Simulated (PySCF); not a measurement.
Al(F)(Me)2(NH3) (C2H9AlFN), SMILES N.[CH3][Al]([CH3])[F] (of its parts, which are bonded in the computed structure), neutral, multiplicity 1.

Coordinates come from a PBE0-D3(BJ)/def2-SVP optimisation. The structure was generated by enumeration; whether it is a known compound was not checked.

Vertical ionisation energy (IE) and electron affinity (EA) in eV. Rows of orbital energies are one-electron estimates. Where ΔSCF, EOM or ADC give a negative EA the extra electron is unbound and the value depends on the basis.

```
level                                              IE     EA
-----------------------------------------------  ----  -----
−ε(HOMO), −ε(LUMO), CAM-B3LYP/def2-TZVP (PySCF)  8.43  -0.55
−ε(HOMO), −ε(LUMO), PBE/def2-TZVP (PySCF)         [?]    [?]
```

Task: What belongs in the gaps? (Estimate from the structure and the level; the computed values follow.)

Result: 
- −ε(HOMO), −ε(LUMO), PBE/def2-TZVP (PySCF), IE: 5.73
- −ε(HOMO), −ε(LUMO), PBE/def2-TZVP (PySCF), EA: 1.00
